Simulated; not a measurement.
`[SiH3][CH2][AlH][Br]` → `[SiH3][AlH][Br]` + `[CH2]` (triplet)  (formal loss of a carbene)

Program: an electronic-structure code. Geometries: PBE0-D4/def2-TZVP. ΔE: electronic, gas phase. CCSD(T)/CBS adds triple-zeta CCSD(T) − MP2 to the extrapolated MP2 energy (def2 sets, frozen cores). This one scheme is used for every species. Functionals use def2-TZVPP. B3LYP here is the variant with VWN-RPA as its local correlation; programs differ in this. Triplets are unrestricted, without spin–orbit coupling. For Br outer-core shells are correlated without core-valence functions, which leaves a few kJ/mol of doubt a bond. Scalar relativity is left out up to krypton. One conformer a species, not always the lowest.

`[SiH3][CH2][AlH][Br]`:

Cartesian coordinates in Å:
```
Si -0.068 0.945 1.122
C 0.579 -0.542 0.191
Al -0.411 -0.946 -1.422
Br 0.077 0.236 -3.287
H -1.514 0.761 1.436
H 0.655 1.163 2.404
H 0.065 2.170 0.289
H 0.544 -1.411 0.858
H 1.626 -0.348 -0.066
H -1.553 -2.028 -1.526
```

`[SiH3][AlH][Br]`:

Cartesian coordinates in Å:
```
Si -0.163 -1.064 -0.269
Al 0.117 1.230 0.533
Br 1.147 2.694 -0.853
H 0.875 -1.423 -1.271
H -1.500 -1.202 -0.914
H -0.102 -2.043 0.853
H -0.374 1.807 1.921
```

`[CH2]` (triplet):

Cartesian coordinates in Å:
```
C -0.188 0.084 0.183
H 0.503 -0.631 0.601
H -0.315 0.546 -0.784
```

```tsv
level	ΔE (kJ/mol)	difference from CCSD(T)/CBS
PBE-D4	479.2	-7.0
r2SCAN-D4	462.2	-24.0
PBE0-D4	474.2	-12.0
B3LYP-D4	475.0	-11.2
ωB97X-V	492.6	6.4
B2PLYP	475.5	-10.7
PBE0	467.5	-18.7
SCS-MP2/def2-TZVPP	492.8	6.6
CCSD/def2-TZVPP	461.5	-24.7
CCSD(T)/def2-TZVPP	473.1	-13.1
HF/def2-QZVPP	336.2	-150.0
MP2/def2-QZVPP	504.4	18.2
SCS-MP2/def2-QZVPP	502.0	15.8
HF/CBS(def2)	336.4	-149.8
MP2/CBS(def2)	509.6	23.4
CCSD/CBS(def2)	474.6	-11.6
CCSD(T)/CBS	486.2	0
```

Largest T1 diagnostic among the species: 0.011.

In def2-TZVPP, CCSD(T) changes the Hartree–Fock value by +137.9 kJ/mol (the triples alone add +11.6 kJ/mol) and MP2 changes it by +161.3 kJ/mol. The D4 term adds +12.4 kJ/mol with B3LYP and +6.7 kJ/mol with PBE0; it sums over pairs of atoms, weighted by their polarisabilities, and B3LYP, whose exchange is more repulsive, gets the larger term.

CCSD(T)/CBS has its own doubt, a few kJ/mol and more with outer-core shells, so smaller differences from it don't rank the levels.

Wall times of runs on species here (3 to 10 atoms): PBE-D4/def2-TZVPP single point (3 runs), 0.5 to 2.8 s each on 2 to 4 threads; r2SCAN-D4/def2-TZVPP single point (3 runs), 0.91 to 6 s each on 2 to 4 threads; CCSD(T)/def2-QZVPP single point, 5.5 s on 2 threads; wB97X-V/def2-TZVPP single point (3 runs), 0.96 to 9.5 s each on 2 to 4 threads; MP2/def2-QZVPP single point (2 runs), 16 to 24 s each on 2 to 4 threads; PBE0-D4/def2-TZVP vibrational analysis (2 runs), 1.9 to 98 s each on 2 threads. They ran on various AMD EPYC and Arm Neoverse processors. The hosts were shared, and the program was a development build.
